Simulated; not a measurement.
The numbers below are computed, except where a source is named.
Species: At V. Configuration: [Hg] 6p1. Level of theory: scalar-relativistic Kohn-Sham, exchange-only B88, spin-polarised, spherical densities, point nucleus; open shells are filled with parallel spins first (spin-orbit coupling, left out, can overturn this in heavy ions) (a radial shooting solver on a logarithmic mesh with Libxc functionals).

Normalised radial functions P(r) = r R(r), r in bohr:

r,5d down
0.001096,0.0000
0.001729,0.0001
0.00275,0.0002
0.004373,0.0008
0.006899,0.0025
0.01097,0.0083
0.01745,0.0263
0.02753,0.0739
0.04379,0.1809
0.06909,0.3348
0.1099,0.3727
0.1748,-0.0053
0.2757,-0.5360
0.4385,-0.2295
0.6919,0.7726
1.1,1.0420
1.75,0.4797
2.761,0.0814
4.392,0.0031
6.984,0.0000

5d down: eigenvalue -79.720 eV, 2 radial nodes at r = 0.174, 0.490 bohr, <r> = 1.11 bohr, 90 % of the charge inside 1.64 bohr.

Time and hardware: the calculation behind this took 0.3 s on one thread (processor not recorded).
